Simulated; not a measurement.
A nudged elastic band was laid between two geometries of CH8Si2 + H2Se (14 atoms, charge 0, multiplicity 1).

All numbers below come from RKS B3LYP-D4/def2-SVP.

```
movable images  : 5
climbing image  : yes
spring          : 5.0 eV/Å²
optimiser       : quadratic models (default)
start path      : through a guess of the saddle point
force threshold : 0.05 eV/Å
iteration limit : 60
end points      : relaxed
```

Initial state:

```xyz
14
Properties=species:S:1:pos:R:3
Si -0.657 -0.952 0.696
C 0.683 -0.091 1.718
H -1.932 -0.175 0.748
H -0.940 -2.298 1.286
Si 0.027 -1.234 -1.546
H -0.558 3.106 0.169
Se -0.728 2.478 -1.156
H 0.909 0.900 1.296
H 0.358 0.041 2.763
H 1.613 -0.683 1.721
H 1.222 -0.389 -1.846
H -1.058 -0.872 -2.508
H 0.409 -2.658 -1.801
H 0.653 2.827 -1.540
```

Final state:

```xyz
14
Properties=species:S:1:pos:R:3
Si -1.633 -0.311 -0.377
C 1.367 0.786 1.842
H -3.009 -0.762 -0.733
H -1.423 -0.540 1.082
Si -0.012 -1.412 -1.675
H 0.546 1.503 1.699
Se -1.628 1.939 -0.909
H 2.263 1.318 2.194
H 1.070 0.035 2.588
H 1.594 0.286 0.889
H 1.297 -0.711 -1.517
H -0.415 -1.364 -3.111
H 0.152 -2.837 -1.257
H -0.169 2.070 -0.715
```

Question: Which bonds break or form, and what moves?

Answer: Bonds broken: Si1–C2, H6–Se7. Bonds formed: Si1–Se7, C2–H6. CH8Si2 + H2Se becomes CH4 + H6SeSi2.

Question: Give the energies along the band, and the barrier.

Answer: The forces met the threshold. The highest image is number 3 of 0 to 6, 2.22 eV above the first end and 2.88 eV above the last; the last end lies 0.65 eV below the first. Neighbouring images differ by up to 2.1 eV, so the band resolves the path poorly. A vibrational analysis at the climbing image gives one clearly imaginary mode, 861i cm⁻¹: a first-order saddle point. The orbitals stay closed-shell, which can raise the energy where a bond breaks towards radicals; this wasn't checked here.

```tsv
image	path coordinate (Å)	energy (eV)	Si1–C2 (Å)	H6–Se7 (Å)	Si1–Se7 (Å)
0	0.00	0.00	1.89	1.48	3.90
1	1.02	0.05	1.90	1.47	3.81
2	2.05	0.50	1.93	1.49	3.34
3	3.07	2.22	2.20	2.02	2.88
4	4.68	0.12	3.10	2.42	2.38
5	6.30	-0.63	3.85	3.04	2.32
6	7.91	-0.65	3.89	3.42	2.31
```

Question: What is the geometry of the highest image?

Answer: 
```xyz
14
Properties=species:S:1:pos:R:3
Si -0.789 -0.524 0.352
C 0.639 0.483 1.692
H -2.180 -0.095 0.628
H -0.566 -1.695 1.283
Si -0.035 -1.133 -1.779
H 0.009 1.066 0.748
Se -0.761 2.123 -0.791
H 1.121 1.469 1.804
H 0.103 0.246 2.618
H 1.426 -0.250 1.468
H 1.299 -0.499 -1.982
H -1.008 -0.683 -2.806
H 0.146 -2.619 -1.861
H 0.597 2.110 -1.376
```

The band took 17 iterations and of the order of 23 core-minutes.

Run time: 6.1 min on 4 threads of Arm Neoverse N1, with other jobs on the host, peak memory 0.4 GiB.
